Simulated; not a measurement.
Au(CO)(SeMe) (C2H3AuOSe). Total charge 0; triplet. Geometry PBE-D4/def2-SVP; atoms count from 1.

```xyz
8

Au    0.791    0.153   -1.378
C     0.439    1.391   -2.984
O     1.017    2.293   -3.471
Se    0.326   -1.703    0.266
C    -0.515   -0.673    1.701
H     0.059    0.252    1.895
H    -0.579   -1.308    2.604
H    -1.538   -0.405    1.367
```

In the def2 sets Au takes a core potential; there is no spin–orbit coupling. At PBE0-D4/def2-TZVP a singlet of charge 0 lies 2.56 eV below the triplet, each at its own geometry.

Question: Estimate the Mulliken populations from the PBE0/def2-TZVP orbitals of the program.

Answer: 
```csv
atom,charge (e),spin (α − β),d electrons
Au1,0.10,0.48,9.52
C2,-0.10,0.40,–
O3,-0.15,0.18,–
Se4,0.04,0.95,–
C5,-0.40,-0.06,–
H6,0.18,0.02,–
H7,0.17,0.01,–
H8,0.18,0.03,–
```
Mulliken values depend strongly on the basis.

Question: Where does the spin sit?

Answer: Summed by element: Au 0.48, C 0.34, O 0.18, Se 0.95, H 0.05, of 2 unpaired in all. Largest on single atoms: Se4 0.95, Au1 0.48, C2 0.40.

Question: And the Mayer bond orders between heavy atoms (over 0.3)?

Answer: Au1–C2 0.85 (2.06 Å); Au1–Se4 0.68 (2.52 Å); C2–O3 2.19 (1.18 Å); Se4–C5 1.02 (1.96 Å).
